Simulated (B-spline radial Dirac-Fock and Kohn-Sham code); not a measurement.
## Auger decay of the M1 hole in Lr⁵⁺

System: Lr⁵⁺, configuration [Rn] 5f12.

Level of theory: a relativistic independent-particle model: LDA orbitals of the hole state, radiative multipoles to third order, Auger rates from the Coulomb interaction with a continuum orbital, Dirac-Fock energies; a radial atomic solver. Kinetic energies are configuration averages from the vacuum level; the two-hole energies are estimated from single-hole states.

| transition | kinetic energy (eV) | width (meV) | share (%) |
| --- | --- | --- | --- |
| M1-M2O3 | 37.78 | 415 | 2.1 |
| M1-M2O5 | 191.8 | 310 | 1.5 |
| M1-M3N3 | 410.8 | 505 | 2.5 |
| M1-M4N1 | 434.4 | 566 | 2.8 |
| M1-M5N1 | 733.8 | 749 | 3.7 |
| M1-M3N5 | 818.5 | 564 | 2.8 |
| M1-M4N3 | 1100.1 | 263 | 1.3 |
| M1-M3N6 | – | 4270 | 21.2 |
| M1-M3N7 | – | 4990 | 24.8 |
| M1-M5N3 | 1399.7 | 280 | 1.4 |
| M1-M3O2 | 1529.0 | 250 | 1.2 |
| M1-M5N5 | 1809.3 | 305 | 1.5 |
| M1-M3O6 | 1958.5 | 389 | 1.9 |
| M1-M3O7 | 1961.8 | 443 | 2.2 |
| M1-M5N6 | – | 274 | 1.4 |
| M1-M5N7 | – | 381 | 1.9 |

A dash stands for an energy that rests on an unreliable hole state.

Coster-Kronig rates are the weakest part of this model and often come out 1.5 to 2.5 times too large. The listed channels hold 74 % of the non-radiative rate. Summed by principal shells, of 20.1 eV in all: MMN 71.9 %, MMO 16.5 %, MNN 6.8 %, MNO 2.3 %, MMP 2.0 %, MNP 0.2 %.

Values without a named source are computed, but for edge energies of neutral atoms, which are taken from tables.
